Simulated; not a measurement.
Species: CH3F3Si, charge 0, multiplicity 1. 
Structure (B3LYP-D3(BJ)/def2-TZVP minimum search):
```xyz
8

Si     0.0359     0.0000    -0.0011
F      0.6098     1.3926    -0.4934
F      0.5927    -1.1086    -0.9871
F      0.6652    -0.2858     1.4249
C     -1.7960     0.0018     0.0534
H     -2.2085     0.2000    -0.9369
H     -2.1581     0.7710     0.7369
H     -2.1700    -0.9647     0.3943
```
Charge 0, spin multiplicity 1.

Wanted: atomisation energy (electronic, to ground-state atoms), in kcal/mol. Valence correlation only, unless marked. UHF or UKS for open shells. Spin-orbit coupling is left out. No relativistic terms. The coupled-cluster limit lacks core correlation, which all-electron functionals hold. Basis-set limits of correlation are two-point, X^-3; Hartree-Fock from the larger set (for Q and 5 zeta extrapolated as (X+1)exp(-9√X)).

```tsv
level	program	atomisation energy (kcal/mol)
revPBE-D4/def2-TZVPD	unnamed code + dftd4	…
SCS-MP2/cc-pV(5+d)Z	unnamed code	832.3
CCSD(T)/CBS(cc-pV(Q+d)Z,cc-pV(5+d)Z)	unnamed code	822.3
```

Task: What belongs in the gaps?

Result: 
- revPBE-D4/def2-TZVPD, atomisation energy (kcal/mol): 799.4
